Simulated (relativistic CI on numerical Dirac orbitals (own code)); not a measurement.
Ac XXXII: sensitivity of the levels to the model

Base calculation: Dirac-Coulomb-Breit CI, separate exchange-only KLI orbitals for each configuration, model QED (radiative potential, 1s self-energy scaled to tabulated hydrogen-like ionisation energies), unscaled Slater integrals.

Configuration list (outside the closed core [Ar] 3d10): 4s2.4p6.4d10.4f12, 4s2.4p6.4d10.4f11.5s, 4s2.4p6.4d9.4f13, 4s2.4p6.4d10.4f10.5s2, 4s2.4p6.4d10.4f11.5p, 4s2.4p6.4d8.4f14, 4s2.4p6.4d10.4f10.5s.5p, 4s2.4p5.4d10.4f13, 4s2.4p6.4d9.4f12.5s, 4s2.4p6.4d10.4f11.5f, 4s.4p6.4d10.4f13, 4s2.4p6.4d10.4f11.6s, 4s2.4p4.4d10.4f14, 4s2.4p6.4d10.4f11.6p, 4s2.4p5.4d9.4f14, 4p6.4d10.4f14. Levels of other configurations are missing.

Variants: (1) valence Slater integrals scaled by 0.9; (2) Breit term removed; (3) only the first 3 configurations. Shifts of the energy above 4s2.4p6.4d10.4f12 3H_6, in cm⁻¹, for the lowest level and the first level of each name with at least 55 % of one term (blank where a level changes its place among those of its configuration and J or its character, or is not in the variant):

```tsv
Level	Base	Δ(1)	Δ(2)	Δ(3)
4s2.4p6.4d10.4f12 3H_6	0	0	0	0
4s2.4p6.4d10.4f12 3F_4	11983	-1212	-1126	+1583
4s2.4p6.4d10.4f12 3H_5	70742	+243	+2154	-29
4s2.4p6.4d10.4f12 3F_3	88038	-1275	+1195	+1349
4s2.4p6.4d10.4f12 3P_0	116104	-9854	-2436	+6071
4s2.4p6.4d10.4f12 3P_2	125304	-4718	+1066	+2720
4s2.4p6.4d10.4f12 1I_6	140231	-7077	+3138	+169
4s2.4p6.4d10.4f12 3P_1	151828	-7362	-17	+3780
4s2.4p6.4d10.4f12 3H_4	152469	-384	+4642	+689
4s2.4p6.4d10.4f12 1S_0	285272	-13855	+1932	+9805
4s2.4p6.4d10.4f11.5s 5I°_8	1190987	+5305	-6206	-174
4s2.4p6.4d10.4f11.5s 3I°_7	1207313	+3699	-6461	-16
4s2.4p6.4d10.4f11.5s 5I°_7	1264343	+5080	-4410	-101
4s2.4p6.4d10.4f11.5s 3K°_8	1315718	-543	-3487	-102
```

At this charge energies of transitions that change n are usually good to better than 1 %, and those within a shell (Δn = 0) to a few per cent. Terms inside the open d or f shell come out 10 to 20 % too wide with unscaled integrals.

Ionisation energy from the two ground configurations alone: base 1201.15 eV; valence Slater integrals scaled by 0.9 1201.7 eV. The NIST ASD value (theoretical) is 1170 eV. The gap of more than 2 % comes from missing correlation, or from a tabulated value that is itself an estimate.

LS names give the leading component of a level, which can be under half, so a name can repeat, a term be missing and a line seem to break the LS rules.

Run times: 4 timed runs behind this took 0.26 to 2.8 s of wall time each, on one thread (processor not recorded).
